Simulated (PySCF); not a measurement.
# Two probes of the same atoms: core binding energy and nuclear shielding

Compound: C6H11GeNSi.
Bonds: Ge1–C2, C2–Si3, Si3–C4, C4–C5 (aromatic), C5–C6 (aromatic), C6–N7 (aromatic), N7–C8 (aromatic), C8–C9 (aromatic), C4–C9 (aromatic). Hydrogens: H10, H11, H12 on Ge1; H13, H14 on C2; H15, H16 on Si3; H17 on C5; H18 on C6; H19 on C8; H20 on C9.

Binding energies: delta-SCF UKS SCAN, pcX-2 on the ionised atom, pcseg-1 elsewhere, spin-free X2C in PySCF. Shieldings: GIAO KT3/pcSseg-1, non-relativistic, same geometry.

```csv
atom,C 1s (eV)
C2,289.97
C4,290.30
C5,290.45
C6,291.13
```

Problem. What are the absolute isotropic shieldings of these atoms?

Solution. 
```tsv
atom	environment	C 1s (eV)	isotropic shielding (ppm)
C2	sp3 carbon bound to silicon	289.97	190.8
C4	substituted aromatic carbon	290.30	49.5
C5	aromatic CH carbon	290.45	59.3
C6	aromatic CH next to a ring nitrogen	291.13	40.0
```

Problem. Among the listed atoms, is the one with the highest binding energy also the least shielded?

Solution. Yes: C6 has both (291.13 eV, 40.0 ppm).

By binding energy: C2 < C4 < C5 < C6. By shielding: C6 < C4 < C5 < C2.

Of atoms equivalent by bonding only the ionised one is listed; its partners' own values can differ in this conformer. The unrestricted hole states depart most from a pure doublet (⟨S²⟩ = 0.75; over 0.85 named) for C 1s of C4 (0.85), which makes this value less certain. The structure is a single PBE0-D3(BJ)/def2-SVP conformer in the gas phase; no vibrational or solvent corrections.

Conformer computed: `[GeH3:1][CH2:2][SiH2:3][c:4]1[cH:5][cH:6][n:7][cH:8][cH:9]1`: Ge1–C2–Si3–C4 54°, C2–Si3–C4–C5 87°.

Timing: of two timed runs behind this (inputs of 20 atoms), the shorter took 61 s of wall time and the longer 3.3 min, on one thread of Arm Neoverse V2. For example: KT3/pcSseg-1 NMR shielding, 61 s. The hosts were shared, so the times are rough.
